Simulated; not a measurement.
Reactions of `N[SiH](Cl)CCl`.

Computed with an electronic-structure code on PBE0-D4/def2-TZVP structures; ΔE is electronic, products minus reactants. CCSD(T)/CBS adds triple-zeta CCSD(T) − MP2 to the extrapolated MP2 energy (def2 sets, frozen cores). This one scheme is used for every species, atoms too. DFT in def2-TZVPP. No spin–orbit coupling; open shells (•) take unrestricted orbitals. Spin–orbit coupling would lower the free atoms: a little for C, Cl, Si. Elements past krypton have def2 core potentials. Bonds to I are less sure, by a few kJ/mol each and by 10 to 20 or more in all where they break to atoms, as the def2 sets lack core-valence functions. One conformer a species, not always the lowest.

```json
{"reaction": "`N[SiH](Cl)CCl` → `CCl` + `N[Si]Cl`", "ωB97M-V (kcal/mol)": "28.3", "HF/CBS(def2) (kcal/mol)": "26.5", "PBE0-D4 (kcal/mol)": "31.2", "CCSD/CBS(def2) (kcal/mol)": "29.8", "CCSD(T)/CBS(def2) (kcal/mol)": "30.2"}
{"reaction": "`N[SiH](Cl)CCl` + `N[SiH2]N` → `N[SiH2]N[SiH](N)Cl` + `CCl`", "ωB97M-V (kcal/mol)": "-19.9", "HF/CBS(def2) (kcal/mol)": "-21.5", "PBE0-D4 (kcal/mol)": "-19.6", "CCSD/CBS(def2) (kcal/mol)": "-20.0", "CCSD(T)/CBS(def2) (kcal/mol)": "-20.0"}
{"reaction": "`N[SiH](Cl)CCl` → `[CH2]` (triplet) + `N[SiH](Cl)Cl`", "ωB97M-V (kcal/mol)": "74.5", "HF/CBS(def2) (kcal/mol)": "36.6", "PBE0-D4 (kcal/mol)": "73.5", "CCSD/CBS(def2) (kcal/mol)": "70.8", "CCSD(T)/CBS(def2) (kcal/mol)": "73.8"}
{"reaction": "`N[SiH](Cl)CCl` + `N[SiH2]S` → `N[SiH2]S[SiH](N)Cl` + `CCl`", "ωB97M-V (kcal/mol)": "-18.9", "HF/CBS(def2) (kcal/mol)": "-16.6", "PBE0-D4 (kcal/mol)": "-20.0", "CCSD/CBS(def2) (kcal/mol)": "-18.1", "CCSD(T)/CBS(def2) (kcal/mol)": "-18.8"}
{"reaction": "`N[SiH](Cl)CCl` + H₂S → `N[SiH](S)CCl` + HCl", "ωB97M-V (kcal/mol)": "10.5", "HF/CBS(def2) (kcal/mol)": "13.1", "PBE0-D4 (kcal/mol)": "9.2", "CCSD/CBS(def2) (kcal/mol)": "10.4", "CCSD(T)/CBS(def2) (kcal/mol)": "9.9"}
{"reaction": "`N[SiH](Cl)CCl` + H₂S → `N[SiH](S)Cl` + `CCl`", "ωB97M-V (kcal/mol)": "-15.1", "HF/CBS(def2) (kcal/mol)": "-16.8", "PBE0-D4 (kcal/mol)": "-16.2", "CCSD/CBS(def2) (kcal/mol)": "-15.5", "CCSD(T)/CBS(def2) (kcal/mol)": "-15.4"}
{"reaction": "`N[SiH](Cl)CCl` → C• + 2 Cl• + 5 H• + N• + Si•", "ωB97M-V (kcal/mol)": "825.3", "HF/CBS(def2) (kcal/mol)": "590.1", "PBE0-D4 (kcal/mol)": "820.6", "CCSD/CBS(def2) (kcal/mol)": "808.0", "CCSD(T)/CBS(def2) (kcal/mol)": "821.0"}
{"reaction": "`N[SiH](Cl)CCl` + H₂ → `N[SiH2]CCl` + HCl", "ωB97M-V (kcal/mol)": "23.2", "HF/CBS(def2) (kcal/mol)": "18.6", "PBE0-D4 (kcal/mol)": "22.7", "CCSD/CBS(def2) (kcal/mol)": "21.8", "CCSD(T)/CBS(def2) (kcal/mol)": "22.8"}
{"reaction": "`N[SiH](Cl)CCl` + HI → `ClC[SiH](Cl)I` + NH₃", "ωB97M-V (kcal/mol)": "-3.7", "HF/CBS(def2) (kcal/mol)": "-1.8", "PBE0-D4 (kcal/mol)": "-5.8", "CCSD/CBS(def2) (kcal/mol)": "-5.1", "CCSD(T)/CBS(def2) (kcal/mol)": "-5.7"}
{"reaction": "`N[SiH](Cl)CCl` + CH₃SH → `CS[SiH](N)Cl` + `CCl`", "ωB97M-V (kcal/mol)": "-15.1", "HF/CBS(def2) (kcal/mol)": "-15.3", "PBE0-D4 (kcal/mol)": "-16.2", "CCSD/CBS(def2) (kcal/mol)": "-15.4", "CCSD(T)/CBS(def2) (kcal/mol)": "-15.6"}
```

Largest T1 diagnostic: 0.013, for `N[Si]Cl`.

Wall times of runs on species here (2 to 14 atoms): PBE0-D4/def2-TZVPP single point (20 runs), 0.05 to 8.5 s each on 2 to 4 threads, plus one NVIDIA H100 GPU for 2 of the runs; B97M-V/def2-TZVPP single point (17 runs), 0.15 to 13 s each on 2 to 4 threads; CCSD(T)/def2-TZVPP single point (20 runs), 0.1 s to 4.6 min each on 2 to 4 threads, plus one NVIDIA H100 GPU for 4 of the runs; wB97M-V/def2-TZVPP single point (20 runs), 0.15 to 22 s each on 2 to 4 threads, plus one NVIDIA H100 GPU for 2 of the runs; PBE0-D4/def2-TZVP relaxation (20 runs), 0.15 to 59 s each on 2 to 4 threads, plus one NVIDIA H100 GPU for 2 of the runs; PBE0-D4/def2-TZVP vibrational analysis (17 runs), 0.15 s to 2.9 min each on 2 to 4 threads. They ran on various AMD EPYC, Arm Neoverse and Intel Xeon processors (where recorded). Some hosts and some GPUs were shared, and the program was a development build.
